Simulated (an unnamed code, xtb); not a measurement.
One start, two levels: BF4, start shape: tetrahedral.

```xyz
5

B      0.0000     0.0000     0.0000
F      0.4537     0.9618     1.0124
F     -0.2243     0.6978    -1.2722
F     -1.2531    -0.6233     0.4440
F      1.0237    -1.0364    -0.1840
```
Charge 0, spin multiplicity 2.

With GFN2-xTB as run in xtb 6.7.1 the first stationary point (saddle of order 2, 137i, 137i cm⁻¹; Td, tetrahedral, probably held by the symmetry of the start) lies 9.92 kcal/mol below the start; after following the imaginary mode down by a further 0.14 kcal/mol, the intended bonds are there, in a shape that is tetrahedral; point group D2d.

What does PBE-D3(BJ)/def2-TZVP, unrestricted (unnamed code) give from the same start?

The same connectivity: the first stationary point (minimum) lies 6.88 kcal/mol below the start; the intended bonds are there, in a shape that is tetrahedral; point group D2d.
Bond lengths (Å): B1–F2 1.405, B1–F3 1.405, B1–F4 1.405, B1–F5 1.405; angles (°): F2–B1–F3 107.6, F2–B1–F4 113.3, F2–B1–F5 107.6, F3–B1–F4 107.6, F3–B1–F5 113.3, F4–B1–F5 107.6. GFN2-xTB: This xTB method has no spin polarisation; the multiplicity only sets the occupations.
PBE-D3(BJ): <S²> = 0.75. Bonds are judged by distance (1.2 times the sum of covalent radii, 1.32 for bridging hydrogen, 1.5 where pieces are held stiffly; atoms across a flat four-ring of two O, N, S or halogen bridges, and doubly bridged s-block atoms, are not joined).
